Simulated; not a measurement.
Born–Oppenheimer molecular dynamics of CH₅FGe (8 atoms, charge 0, multiplicity 1). It starts at the highest image of a converged band. Of that band: Neighbouring images differ by up to 1.8 eV, so the band resolves the path poorly. A vibrational analysis at the climbing image gives one clearly imaginary mode, 561i cm⁻¹: a first-order saddle point.

Computed with an electronic-structure code, RKS BHLYP-D4/def2-SVP.

```
ensemble                      : NVE (velocity Verlet)
time step                     : 0.5 fs
steps asked                   : 200
starting velocities drawn for : 100 K
seed                          : 3319
```

First frame:

```xyz
8
Properties=species:S:1:pos:R:3
Ge -0.831 0.086 0.363
F 0.869 -1.054 1.171
C 0.448 0.392 -0.895
H 1.120 -0.590 0.279
H -1.039 0.975 1.582
H -1.796 -1.090 0.306
H 0.332 -0.099 -1.859
H 0.896 1.381 -0.946
```

How far do the bonds stretch over the last three quarters of this one trajectory? (Pairs bonded in most of those frames.)


| bond | mean (Å) | spread (Å) | shortest | longest |
| --- | --- | --- | --- | --- |
| Ge1–C3 | 1.779 | 0.015 | 1.76 | 1.81 |
| Ge1–H5 | 1.521 | 0.023 | 1.49 | 1.56 |
| Ge1–H6 | 1.523 | 0.032 | 1.47 | 1.57 |
| F2–H4 | 0.939 | 0.020 | 0.92 | 0.98 |
| C3–H7 | 1.086 | 0.009 | 1.07 | 1.10 |
| C3–H8 | 1.086 | 0.009 | 1.07 | 1.10 |

Mean temperature of the second half: 303 K. The conserved energy stayed within 0.061 meV per atom of its start (net change 0.057 meV per atom), so the integration is sound. The system heated up, since it started high on the potential surface and ran downhill. A run of 0.1 ps of so small a system gives no equilibrium averages. The orbitals stay closed-shell, which can raise the energy where a bond breaks towards radicals; this wasn't checked here.

Run time: 4.2 min on 2 threads of Intel(R) Xeon(R) Platinum 8488C (Sapphire Rapids), with other jobs on the host, peak memory 0.19 GiB.
